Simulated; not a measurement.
Species: trifluoro(methyl)silane, CH3F3Si, charge 0, multiplicity 1. 
Coordinates optimised at B3LYP-D3(BJ)/def2-TZVP:
SMILES: C[Si](F)(F)F
```xyz
8

Si     0.0359     0.0000    -0.0011
F      0.6098     1.3926    -0.4934
F      0.5927    -1.1086    -0.9871
F      0.6652    -0.2858     1.4249
C     -1.7960     0.0018     0.0534
H     -2.2085     0.2000    -0.9369
H     -2.1581     0.7710     0.7369
H     -2.1700    -0.9647     0.3943
```
Charge 0, spin multiplicity 1.

Total electronic energies in hartree. Valence correlation only, unless marked. No spin-orbit coupling. No relativistic terms. CBS(X,Y): correlation extrapolated as X^-3; Hartree-Fock from the larger set (for Q and 5 zeta extrapolated as (X+1)exp(-9√X)). The bracket is a focal-point correction in the basis named.

```json
[
 {"level": "RI-HF/aug-cc-pV(Q+d)Z", "program": "unnamed code", "energy (Eh)": "-627.29054"},
 {"level": "BLYP-D3(BJ)/def2-TZVPD", "program": "unnamed code + dftd3", "energy (Eh)": "-629.29118"},
 {"level": "BLYP/def2-TZVPD", "program": "unnamed code", "energy (Eh)": "-629.28088"},
 {"level": "revPBE-D3(BJ)/def2-TZVPD", "program": "unnamed code + dftd3", "energy (Eh)": "-629.15176"},
 {"level": "PBE0/def2-TZVP", "program": "unnamed code", "energy (Eh)": "-628.86859"},
 {"level": "PBE0/def2-TZVPD", "program": "unnamed code", "energy (Eh)": "-628.87055"},
 {"level": "BHLYP-D3(BJ)/def2-TZVPD", "program": "unnamed code + dftd3", "energy (Eh)": "-629.20945"},
 {"level": "CAM-B3LYP-D4/def2-TZVPD", "program": "unnamed code + dftd4", "energy (Eh)": "-629.25784"},
 {"level": "MP2/cc-pV(D+d)Z", "program": "unnamed code", "energy (Eh)": "-627.89172"},
 {"level": "MP2/cc-pV(Q+d)Z", "program": "unnamed code", "energy (Eh)": "-628.42548"},
 {"level": "RI-MP2/aug-cc-pV(T+d)Z", "program": "unnamed code", "energy (Eh)": "-628.33036"},
 {"level": "SCS-MP2/cc-pV(Q+d)Z", "program": "unnamed code", "energy (Eh)": "-628.41101"},
 {"level": "CCSD/cc-pVTZ", "program": "unnamed code", "energy (Eh)": "-628.30377"},
 {"level": "RI-MP2/CBS(cc-pV(T+d)Z,cc-pV(Q+d)Z)+[CCSD(T)-MP2]/cc-pV(D+d)Z", "program": "unnamed code", "energy (Eh)": "-628.5309"},
 {"level": "CCSD(T)/CBS(cc-pV(Q+d)Z,cc-pV(5+d)Z)", "program": "unnamed code", "energy (Eh)": "-628.5487"}
]
```

Totals of different functionals don't rank their quality; only differences between species are comparable.
